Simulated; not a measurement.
`C=[C]([GaH2])[GaH][F]` + HBr → `[F][GaH][Br]` + `C=[CH][GaH2]` at 500 K and 1 bar (ligand exchange at a Ga–C bond).

Computed with an electronic-structure code on PBE0-D4/def2-TZVP structures; ΔE is electronic, products minus reactants. CCSD(T)/CBS adds triple-zeta CCSD(T) − MP2 to the extrapolated MP2 energy (def2 sets, frozen cores). For Br, Ga outer-core shells are correlated without core-valence functions, which leaves a few kJ/mol of doubt a bond. Scalar relativity is left out up to krypton. Each species was taken in one conformer, which may not be the lowest.

| species | CCSD(T)/CBS energy (Eh) | H − E (kJ/mol) | S (J/(mol·K)) |
| --- | --- | --- | --- |
| `C=[C]([GaH2])[GaH][F]` | -4026.78419 | 194.7 | 461.0 |
| HBr | -2573.91920 | 30.5 | 213.7 |
| `[F][GaH][Br]` | -4597.74300 | 53.0 | 340.4 |
| `C=[CH][GaH2]` | -2003.00582 | 178.3 | 344.1 |

H − E and S are ideal-gas, rigid-rotor, harmonic terms from PBE0-D4/def2-TZVP, for one conformer and one mirror image of each species. 1 Eh = 2625.50 kJ/mol, R = 8.31446 J/(mol·K).

Q: By hand: ΔE, ΔH, ΔS and ΔG.

A: ΔE = (-4597.74300) + (-2003.00582) − (-4026.78419) − (-2573.91920) = -0.04543 Eh = -119.3 kJ/mol. Δ(H − E) = 53.0 + 178.3 − 194.7 − 30.5 = 6.1, so ΔH = -113.2 kJ/mol. ΔS = 340.4 + 344.1 − 461.0 − 213.7 = 9.8 J/(mol·K). ΔG = -113.2 − 500 × (9.8)/1000 = -118.1 kJ/mol.

Q: By hand: the equilibrium constant, and the temperature at which ΔG would vanish if ΔH and ΔS stayed fixed.

A: log₁₀ K = −ΔG/(RT ln 10) = 12.3. ΔH and −TΔS have one sign here, so there is no such temperature.

The number of gas molecules stays the same, so ΔS is small and ΔH decides. A doubt of 5 kJ/mol in ΔE shifts log₁₀ K by 0.5 here. Other conformers and mirror images would add mixing entropy, several J/(mol·K) or more a flexible species. Modes under 60 cm⁻¹, often nearly free rotors, make the harmonic entropy too high. These are equilibria of isolated gas molecules and say nothing of rates. Largest T1 diagnostic: 0.014 (customary marks: 0.02 for closed shells, 0.045 for open ones).

ΔS is within the doubt of such terms, so its sign, and with it that verdict, could turn.

Wall times of runs on species here (2 to 10 atoms): PBE0-D4/def2-TZVP relaxation (4 runs), 2.5 to 25 s each on 2 to 4 threads, plus one NVIDIA H100 GPU for one of the runs; PBE0-D4/def2-TZVP vibrational analysis (4 runs), 3.5 to 91 s each on 2 to 4 threads, plus one NVIDIA H100 GPU for one of the runs. They ran on AMD EPYC 7R13 or Arm Neoverse V2 (where recorded). Some hosts and some GPUs were shared with other jobs. The program was a development build.
